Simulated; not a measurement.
An input meant for the cluster Nb2O2⁺ (charge 1, doublet).

```yaml
crystal:
  periodic: [false, false, false]
  atoms:
    - {symbol: Nb, position_ang: [-0.431993, -0.797936, -1.228215]}
    - {symbol: Nb, position_ang: [1.060773, 1.062691, -0.275273]}
    - {symbol: O, position_ang: [0.540424, 0.933037, 1.297368]}
    - {symbol: O, position_ang: [-1.169214, -1.197792, 0.206120]}
basis:
  gaussian: {orbitals: def2-SVPD}
total_charge: 1
magnetization: {spin_polarized: true, initial_magnetization: 1}
hamiltonian: {xc: {name: B2GP-PLYP}}
kpoints: {mp_grid: {grid: [2, 2, 2]}}
output: {forces: true}
```

```sh
$ dft run in.yaml --threads 4 --pin off --events-out ev --progress --plain --max-ram 3916MiB
```

It prints (some lines left out):

```
Error: invalid value for `basis.gaussian`: such a run doesn't read kpoints; remove what it names
```

In this input the input holds a key that doesn't belong there. The input was rejected before any iteration.

Time and hardware: the calculation behind this (4 atoms in its input) lasted 0.05 s of wall time on 4 threads of Arm Neoverse V2. The host was shared, and the program was a development build.
